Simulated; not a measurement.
Species: C3H3N, SMILES `C=C=C=N` (charge 0, multiplicity 1).

Task: Give a relaxed geometry from B3LYP-D3(BJ)/def2-TZVP.

Result: Several could match; the one computed here: the end point of this relaxation (other conformers can exist; outside a Z-matrix the atoms follow the SMILES, hydrogens last).
Cartesian coordinates (Å) in one orientation:
```xyz
7

C     -1.438     0.578     0.385
C     -0.275    -0.006     0.229
C      0.885    -0.509     0.103
N      1.940    -1.126    -0.071
H     -2.370     0.070     0.149
H     -1.526     1.595     0.757
H      2.784    -0.602     0.165
```
